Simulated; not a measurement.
Species: Fm24+. Configuration: [Xe] 4f14 5d8.

Method: scalar-relativistic Kohn-Sham, LDA (Slater exchange, VWN5 correlation), spin-polarised, spherical densities, finite nucleus; open shells are filled with parallel spins first (spin-orbit coupling, left out, can overturn this in heavy ions); Fermi nuclear charge, rms radius 5.89 fm (estimated from 0.836 A^(1/3) + 0.57 fm); computed with a radial shooting solver on a logarithmic mesh with Libxc functionals.

Energy parts (hartree):
total: -34467.8682
kinetic: 42141.8175
electron-nucleus: -87039.9352
Hartree: 10939.4196
exchange-correlation: -509.1701

Orbitals (lengths in bohr, moments of r in powers of bohr; r(90%) holds 90 % of the orbital's charge):
[
 {"orbital": "1s up", "occ.": "1", "eigenvalue (hartree)": "-5257.336", "<r^4>": "1.242e-07", "r(90%)": "0.0225"},
 {"orbital": "1s down", "occ.": "1", "eigenvalue (hartree)": "-5257.335", "<r^4>": "1.242e-07", "r(90%)": "0.0225"},
 {"orbital": "2s up", "occ.": "1", "eigenvalue (hartree)": "-1033.854", "<r^4>": "0.00001627", "r(90%)": "0.0790"},
 {"orbital": "2s down", "occ.": "1", "eigenvalue (hartree)": "-1033.831", "<r^4>": "0.00001627", "r(90%)": "0.0790"},
 {"orbital": "2p up", "occ.": "3", "eigenvalue (hartree)": "-835.8467", "<r^4>": "0.00001626", "r(90%)": "0.0789"},
 {"orbital": "2p down", "occ.": "3", "eigenvalue (hartree)": "-835.8256", "<r^4>": "0.00001626", "r(90%)": "0.0789"},
 {"orbital": "3s up", "occ.": "1", "eigenvalue (hartree)": "-284.1449", "<r^4>": "0.0005712", "r(90%)": "0.192"},
 {"orbital": "3s down", "occ.": "1", "eigenvalue (hartree)": "-284.1316", "<r^4>": "0.0005712", "r(90%)": "0.192"},
 {"orbital": "3p up", "occ.": "3", "eigenvalue (hartree)": "-230.1955", "<r^4>": "0.0007298", "r(90%)": "0.204"},
 {"orbital": "3p down", "occ.": "3", "eigenvalue (hartree)": "-230.1815", "<r^4>": "0.0007297", "r(90%)": "0.204"},
 {"orbital": "3d up", "occ.": "5", "eigenvalue (hartree)": "-189.2183", "<r^4>": "0.0005702", "r(90%)": "0.193"},
 {"orbital": "3d down", "occ.": "5", "eigenvalue (hartree)": "-189.1993", "<r^4>": "0.0005701", "r(90%)": "0.193"},
 {"orbital": "4s up", "occ.": "1", "eigenvalue (hartree)": "-91.46382", "<r^4>": "0.01096", "r(90%)": "0.398"},
 {"orbital": "4s down", "occ.": "1", "eigenvalue (hartree)": "-91.44088", "<r^4>": "0.01095", "r(90%)": "0.398"},
 {"orbital": "4p up", "occ.": "3", "eigenvalue (hartree)": "-73.82265", "<r^4>": "0.01585", "r(90%)": "0.438"},
 {"orbital": "4p down", "occ.": "3", "eigenvalue (hartree)": "-73.79976", "<r^4>": "0.01584", "r(90%)": "0.438"},
 {"orbital": "4d up", "occ.": "5", "eigenvalue (hartree)": "-58.18372", "<r^4>": "0.01921", "r(90%)": "0.461"},
 {"orbital": "4d down", "occ.": "5", "eigenvalue (hartree)": "-58.15736", "<r^4>": "0.01918", "r(90%)": "0.461"},
 {"orbital": "4f up", "occ.": "7", "eigenvalue (hartree)": "-42.43646", "<r^4>": "0.01880", "r(90%)": "0.461"},
 {"orbital": "4f down", "occ.": "7", "eigenvalue (hartree)": "-42.40988", "<r^4>": "0.01874", "r(90%)": "0.460"},
 {"orbital": "5s up", "occ.": "1", "eigenvalue (hartree)": "-36.69447", "<r^4>": "0.1571", "r(90%)": "0.772"},
 {"orbital": "5s down", "occ.": "1", "eigenvalue (hartree)": "-36.60836", "<r^4>": "0.1568", "r(90%)": "0.771"},
 {"orbital": "5p up", "occ.": "3", "eigenvalue (hartree)": "-30.67706", "<r^4>": "0.2412", "r(90%)": "0.860"},
 {"orbital": "5p down", "occ.": "3", "eigenvalue (hartree)": "-30.58155", "<r^4>": "0.2411", "r(90%)": "0.860"},
 {"orbital": "5d up", "occ.": "5", "eigenvalue (hartree)": "-24.84949", "<r^4>": "0.3603", "r(90%)": "0.954"},
 {"orbital": "5d down", "occ.": "3", "eigenvalue (hartree)": "-24.75226", "<r^4>": "0.3610", "r(90%)": "0.955"}
]

The highest occupied level is 5d down at -673.54 eV. The density falls to 0.001 e/bohr^3 at r = 1.60 bohr.

Time and hardware: the run behind this took 0.26 s of wall time on one thread (processor not recorded).
